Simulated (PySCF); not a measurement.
# Ra(OCH3)2: from a saddle point downhill

PySCF 2.14.0, RKS PBE0, Ra CRENBL with ECP78, O def2-SVP, C def2-SVP, H def2-SVP; non-relativistic Hamiltonian with scalar-relativistic core potentials where named; density fitting; no spin-orbit coupling. Relaxed within the symmetry of its start, the geometry (C2v) is

```xyz
11

Ra    0.0000    0.0000   -0.3912
O     1.9589    0.0000    0.9196
C     2.9131    0.0000    1.9006
H     3.9530    0.0000    1.4981
H     2.8567    0.8867    2.5740
H     2.8567   -0.8867    2.5740
O    -1.9589    0.0000    0.9196
C    -2.9131    0.0000    1.9006
H    -3.9530    0.0000    1.4981
H    -2.8567   -0.8867    2.5740
H    -2.8567    0.8867    2.5740
```

and its lowest harmonic modes are -45, -45, 34, 106, 123, 147 cm⁻¹ (negative: unstable). It was moved along the lowest mode and relaxed again, within the group Cs that the move left.

(1) Where does it end, and how much lower?

(2) How do the contacts change?

(3) Is the end a minimum?

State: singlet.

Results:

(1) In Cs, 0.001 eV lower, after 3 steps:
```xyz
11

Ra    0.0000   -0.0053   -0.3920
O     1.9594    0.0052    0.9188
C     2.9131    0.0113    1.9006
H     3.9333    0.2468    1.5167
H     2.7181    0.7583    2.7048
H     3.0133   -0.9672    2.4256
O    -1.9594    0.0052    0.9188
C    -2.9131    0.0113    1.9006
H    -3.9333    0.2468    1.5167
H    -3.0133   -0.9672    2.4256
H    -2.7181    0.7583    2.7048
```

(2) 
| contact | saddle (Å) | end (Å) |
| --- | --- | --- |
| Ra1–O2 (OCH3) | 2.357 | 2.357 |
| Ra1–O7 (OCH3) | 2.357 | 2.357 |


(3) Probably not: 2 of the modes stay unstable (below −25 cm⁻¹), though so soft as to be near the noise; lowest modes -37, -36, 35, 107, 125, 148 cm⁻¹.

Cost: 4 timed runs behind this (inputs of 11 atoms) took 16 s to 2.3 min of wall time each, on 2 threads of Arm Neoverse V2. The hosts were shared with other jobs.
